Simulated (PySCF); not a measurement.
**Electron correlation in Th (thorium, neutral)**

[Rn] 6d2 7s2, high-spin 3F determinant. All numbers are calculated (PySCF 2.14, scalar relativity by spin-free X2C-1e, in cc-pVDZ-X2C (9s8p6d4f1g, 100 functions)). Frozen: [Xe] 4f14 5d10; 12 electrons correlated.

MP2 pair energies summed by pair of shells (mhartree):

| pair | energy | share (%) |
| --- | --- | --- |
| 6p-6p | -85.66 | 35.3 |
| 6p-6d | -45.30 | 18.7 |
| 6p-7s | -32.07 | 13.2 |
| 6s-6p | -26.05 | 10.7 |
| 6d-7s | -24.69 | 10.2 |
| 7s-7s | -15.40 | 6.3 |
| 6s-6s | -4.32 | 1.8 |
| 6s-6d | -3.89 | 1.6 |
| 6d-6d | -3.60 | 1.5 |
| 6s-7s | -1.54 | 0.6 |

Total MP2 correlation energy: -242.53 mhartree.

Same-spin part -68.86 and opposite-spin part -173.67 mhartree; SCS-MP2 scales them by 1/3 and 6/5 to -231.35 mhartree.
